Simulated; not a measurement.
Ionisation ladder of bohrium, from Bh to Bh8+. Each ion is in the ground configuration listed by NIST, and IE = E(next ion) - E(this ion). All-electron calculation, scalar-relativistic Kohn-Sham, PBE, spin-polarised, spherical densities, finite nucleus; open shells are filled with parallel spins first (spin-orbit coupling, left out, can overturn this in heavy ions); Fermi nuclear charge, rms radius 5.97 fm (estimated from 0.836 A^(1/3) + 0.57 fm). Program: a radial shooting solver on a logarithmic mesh with Libxc functionals.

species      configuration  E (hartree)  IE, Delta-SCF (eV)  <r> HOMO (bohr)  IE, NIST (eV)       kind  error (eV)
Bh       [Rn] 5f14 6d5 7s2  -41479.9261               9.492             2.18            7.7  semi-emp.      +1.792
Bh+      [Rn] 5f14 6d4 7s2  -41479.5772              17.260             2.75           17.5  semi-emp.      -0.240
Bh2+     [Rn] 5f14 6d4 7s1  -41478.9430              27.952             1.96           26.7  semi-emp.      +1.252
Bh3+         [Rn] 5f14 6d4  -41477.9158              37.550             1.89           37.3  semi-emp.      +0.250
Bh4+         [Rn] 5f14 6d3  -41476.5358              49.125             1.81           49.0  semi-emp.      +0.125
Bh5+         [Rn] 5f14 6d2  -41474.7305              61.292             1.75           62.1  semi-emp.      -0.808
Bh6+         [Rn] 5f14 6d1  -41472.4781              73.953             1.69           74.9  semi-emp.      -0.947
Bh7+             [Rn] 5f14  -41469.7604              134.12            0.817            134     theory        +0.1
Bh8+             [Rn] 5f13  -41464.8317              157.28            0.802            148     theory        +9.3

Reference values: NIST Atomic Spectra Database (exp. = measured, semi-emp. = semi-empirical, theory = theoretical value adopted there). The ionisation energy per charge of the ion left behind rises most, in proportion, at Bh7+ ([Rn] 5f14), from 10.565 to 16.764 eV. Against the entries that are not theoretical the mean signed error is +3.6 % and the largest +23.3 %. Open shells are spherical and high-spin; term and fine-structure splittings are not resolved. Spin-orbit splitting is averaged out at the scalar-relativistic level.

Run times: 10 timed runs behind this took 0.35 to 4 s of wall time each (median 0.38 s), on one thread (processor not recorded).
